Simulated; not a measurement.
Reaction (ligand exchange at the In–C bond): `C[C](=O)[InH2]` + H–F → `[F][InH2]` + `CC=O`

Program: an electronic-structure code. Geometries: PBE0-D4/def2-TZVP. ΔE: electronic, gas phase. CCSD(T)/CBS is the MP2 limit (def2-TZVPP, def2-QZVPP) plus CCSD(T) − MP2 in def2-TZVPP, frozen cores. This one scheme is used for every species. Functionals use def2-TZVPP. def2 core potentials past Kr. For In outer-core shells are correlated without core-valence functions, which leaves a few kJ/mol of doubt a bond.

`C[C](=O)[InH2]`:

Z-matrix (Å, degrees):
```
C
C 1 1.499
H 1 1.093 2 111.2
H 1 1.095 2 109.2 3 121.8
H 1 1.095 2 109.1 3 -121.8
O 2 1.209 1 122.1 3 0.2
In 2 2.211 1 127.4 3 -179.8
H 7 1.725 2 118.8 1 95.5
H 7 1.725 2 118.8 1 -95.5
```

H–F:

```xyz
2

F     0.006    0.424    0.178
H    -0.006   -0.424   -0.178
```

`[F][InH2]`:

Cartesian coordinates in Å:
```
F -1.562 -0.790 -0.242
In 0.171 0.087 0.027
H 0.749 -0.212 1.600
H 0.642 0.915 -1.384
```

`CC=O`:

```xyz
7

C    -0.515    0.353   -0.165
C     0.670   -0.459    0.246
O     1.000   -0.662    1.382
H    -0.186    1.179   -0.803
H    -1.044    0.739    0.706
H    -1.185   -0.262   -0.773
H     1.261   -0.888   -0.594
```

```csv
level,ΔE (kcal/mol)
BLYP,-26.5
r2SCAN0,-25.2
```

Q: What does CCSD(T)/CBS give? (Estimate.)

A: Computed: -23.7 kcal/mol. The listed levels differ from it by -2.8, -1.5 kcal/mol.

Largest T1 diagnostic among the species: 0.018.

In def2-TZVPP, CCSD(T) changes the Hartree–Fock value by +7.6 kcal/mol (the triples alone add +1.1 kcal/mol) and MP2 changes it by +7.7 kcal/mol. From BLYP to BHLYP (50 % exact exchange), in def2-TZVPP and without D4, ΔE moves by −1.5 kcal/mol. At CCSD(T), def2-SVP lies −2.7 kcal/mol from the extrapolated value and def2-TZVPP +0.9 kcal/mol.

CCSD(T)/CBS has its own doubt, a few kJ/mol and more with outer-core shells, so smaller differences from it don't rank the levels.

Wall-clock times of runs on species here (2 to 9 atoms): CCSD(T)/def2-SVP single point (4 runs), 0.15 to 14 s each on 2 to 4 threads; CCSD(T)/def2-TZVPP single point (4 runs), 0.25 s to 5.3 min each on 2 to 4 threads; PBE0-D4/def2-TZVP vibrational analysis (4 runs), 1.2 s to 5.1 min each on 2 to 4 threads; MP2/def2-QZVPP single point, 45 s on 2 threads. They ran on Arm Neoverse N1 or Arm Neoverse V1 (where recorded). Some hosts were shared, so the times are rough. The program was a development build.
